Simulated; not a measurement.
Bond length: PBE against PBE0 for 22 species with C–H bonds (Å; each level at its own relaxed geometries; where no basis is named, def2-TZVP; DFT functionals carry a dispersion term only where D3 is named).

```
species                                                                  quantity    PBE   PBE0  PBE − PBE0
------------------------------------------------------------------  -------------  -----  -----  ----------
AlCl(CH3)2, singlet                                                 mean C–H bond  1.101  1.094      +0.007
CH7ClSi2 (SMILES C[Si@H]([SiH3])Cl), singlet                        mean C–H bond  1.100  1.093      +0.007
C3H6Si3, bonds 1 C–C, 3 C–H, 5 C–Si, 3 H–Si, 1 Si–Si (Cs), singlet  mean C–H bond  1.095  1.088      +0.008
CH7FSi2 (SMILES FC[SiH2][SiH3]), singlet                            mean C–H bond  1.103  1.095      +0.008
Si(Me)3Cl, singlet                                                  mean C–H bond  1.100  1.093      +0.007
C2H9ClSi2 (SMILES C[SiH2][Si@@H](C)Cl), singlet                     mean C–H bond  1.099  1.092      +0.007
C2H8Cl2Si2 (SMILES C[SiH2][Si@H](Cl)CCl), singlet                   mean C–H bond  1.098  1.091      +0.007
C2H4Ge (SMILES C#[C][GeH3]), singlet                                mean C–H bond  1.072  1.066      +0.006
C2H8F2Si2 (SMILES FC[SiH]([SiH3])CF), singlet                       mean C–H bond  1.103  1.095      +0.008
C2H8AlN (SMILES C[N](C)[AlH2]), singlet                             mean C–H bond  1.105  1.097      +0.007
C2H12Si3 (SMILES C[Si@@H]([SiH3])C[SiH3]), singlet                  mean C–H bond  1.101  1.094      +0.007
CH7NSi (SMILES NC[SiH3]), singlet                                   mean C–H bond  1.106  1.099      +0.008
C2H6OSi2 (SMILES C1=C[SiH2][SiH2]O1), singlet                       mean C–H bond  1.093  1.086      +0.008
C2H7FSi (SMILES C[SiH](C)F), singlet                                mean C–H bond  1.100  1.093      +0.007
[C2H7OSi]+, singlet                                                 mean C–H bond  1.101  1.094      +0.007
C2H6Cl2Si (SMILES [SiH3][C@@H](Cl)CCl), singlet                     mean C–H bond  1.099  1.091      +0.007
C2H6GaN (SMILES C/N=[CH]\[GaH2]), singlet                           mean C–H bond  1.108  1.099      +0.008
C3H2Si, C1=C2[SiH]=C12 (Cs), singlet                                mean C–H bond  1.084  1.077      +0.007
CH10Si3 (SMILES C[SiH]([SiH3])[SiH3]), singlet                      mean C–H bond  1.099  1.092      +0.007
C4H12Si (SMILES CC[SiH](C)C), singlet                               mean C–H bond  1.101  1.094      +0.007
SiF3(CH3), singlet                                                  mean C–H bond  1.099  1.092      +0.007
CH6Cl2Si2 (SMILES [SiH3]C[SiH](Cl)Cl), singlet                      mean C–H bond  1.103  1.096      +0.007
```

Over these rows PBE lies above PBE0 in 22 and below it in 0. Mean signed difference +0.007 Å (median +0.007), mean absolute 0.007 Å. Range: +0.006 (C2H4Ge (SMILES C#[C][GeH3]), singlet) to +0.008 (several species); nearest: C2H4Ge (SMILES C#[C][GeH3]), singlet.

PBE0 is itself an approximate functional, so these are differences between two approximations. How the rows were picked: each rests on the lowest structure that PBE0 found for a species, here main-group singlets alone whose bonds of this kind lie within 0.06 Å of each other, and only if it has the bonds drawn (isomer and cluster sets apart). 211 such values of this class stand on points that pass the checks (modes over 15 cm⁻¹, clear bonding, no singlet with degenerate open orbitals and, where defined, T1 under 0.022 for singlets or 0.03 for open shells and <S²> within 0.1 of the pure value); species with a large T1 in CCSD(T) are not taken. For 206 of them PBE reaches like points (same bonds, angles within 12°, torsions within 30°, angle sums at three-coordinate atoms within 8°) that pass too; the other 5 are left out, so the spread may be understated. These 22, one a species, are a random draw from those not tabulated elsewhere. Differences are taken before rounding.

C2H6GaN (SMILES C/N=[CH]\[GaH2]), singlet: The multiplicity was held at 1; other spin states were not compared, and one may lie lower.
